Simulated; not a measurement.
Values are calculated unless marked as measured or tabulated.
Question: These are the eigenvalues of the occupied orbitals of an atom or ion with whole-number occupations (Ry). Code: a radial shooting solver on a logarithmic mesh with Libxc functionals. Model: Dirac Kohn-Sham, PBE, spin-unpolarised, spherical densities, finite nucleus; Fermi nuclear charge, rms radius of each element as measured or else 0.836 A^(1/3) + 0.57 fm.

1s1/2: -10448.09
2s1/2: -2017.009
2p1/2: -1953.795
2p3/2: -1524.121
3s1/2: -523.2124
3p1/2: -493.5879
3p3/2: -392.4467
3d3/2: -345.7346
3d5/2: -326.3006
4s1/2: -140.3753
4p1/2: -126.5317
4p3/2: -99.07380
4d3/2: -77.19222
4d5/2: -72.31678
4f5/2: -43.48785
4f7/2: -42.13357
5s1/2: -33.16217
5p1/2: -27.42703
5p3/2: -20.30441
5d3/2: -11.88581
5d5/2: -10.82582
6s1/2: -5.41050
6p1/2: -3.65396
6p3/2: -2.47821
5f5/2: -1.57224
5f7/2: -1.41358
7s1/2: -0.80881
6d3/2: -0.67317

Which element is it, and in what charge state? The configuration may be excited. Open shells, if any, fill j = l - 1/2 first.

Answer: Z = 100, fermium, charge +1: Fm+ in [Rn] 5f10 6d2 7s1. The list shows which subshells hold electrons but not how many an open one holds; the 1s level, -5224 hartree, gives Z - s = 102.2 by -(Z - s)^2/2, which with screening and relativity narrows Z to a few neighbours, and the depths of the outer levels then fix element, charge and occupations together.

Cost: the run behind this took 0.2 s (wall time) on one thread (processor not recorded).
